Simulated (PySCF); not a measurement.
**Run times: polonium in even-tempered 18s14p8d4f4g**

Measured wall times of calculations with PySCF 2.14 in an even-tempered Gaussian basis (18 s from 6.9 bohr⁻², ratio 2.5; 14 p from 9 bohr⁻², ratio 2.5; 8 d from 16 bohr⁻², ratio 2.5; 4 f from 43 bohr⁻², ratio 2.7; 4 g from 65 bohr⁻², ratio 2.7), with the spin-free X2C one-electron Hamiltonian (Gaussian nucleus), run from one Python driver. Hardware: 2 threads of Neoverse-N1 on a shared host, 2.6 GiB allowed. The two-electron integrals over 164 functions were computed once and kept in memory (2.7 CPU seconds with the set-up); the times below exclude them. Kohn-Sham runs start from converged Hartree-Fock orbitals.

Launch command (the driver calls PySCF for each step listed in the task file):

```bash
OMP_NUM_THREADS=2 python atomrun2.py TASK.json OUT
```

| species | step | iterations | wall time (s) |
| --- | --- | --- | --- |
| Po⁵¹⁺ [Ar] 3d10 4s2 4p3 | UHF with spin-orbit constants | 1 | 16 |
| Po⁵¹⁺ [Ar] 3d10 4s2 4p3 | LDA | 5 | 1.6 |
| Po⁵¹⁺ [Ar] 3d10 4s2 4p3 | PBE | 4 | 1.7 |
| Po⁵¹⁺ [Ar] 3d10 4s2 4p3 | PBE0 | 4 | 3.8 |
| Po⁵¹⁺ [Ar] 3d10 4s2 4p3 | r2SCAN | 4 | 4.2 |
| Po⁵¹⁺ [Ar] 3d10 4s2 4p3 | BLYP | 4 | 1.7 |
| Po⁵¹⁺ [Ar] 3d10 4s2 4p3 | MP2 (23 electrons) |  | 6 |
| Po⁵²⁺ [Ar] 3d10 4s2 4p2 | UHF with spin-orbit constants | 4 | 16 |
| Po⁵²⁺ [Ar] 3d10 4s2 4p2 | LDA | 5 | 1.6 |
| Po⁵²⁺ [Ar] 3d10 4s2 4p2 | PBE | 4 | 1.7 |
| Po⁵²⁺ [Ar] 3d10 4s2 4p2 | PBE0 | 4 | 3.8 |
| Po⁵²⁺ [Ar] 3d10 4s2 4p2 | r2SCAN | 5 | 5 |
| Po⁵²⁺ [Ar] 3d10 4s2 4p2 | BLYP | 4 | 1.7 |
| Po⁵²⁺ [Ar] 3d10 4s2 4p2 | M06 | 5 | 7.5 |
| Po⁵²⁺ [Ar] 3d10 4s2 4p2 | MP2 (22 electrons) |  | 5.6 |

Q: Roughly how long does M06 take for Po⁵¹⁺ [Ar] 3d10 4s2 4p3 here?

A: About 7.5 s.

Peak memory of the process: 1.1 GiB. Times on a shared host vary from run to run.
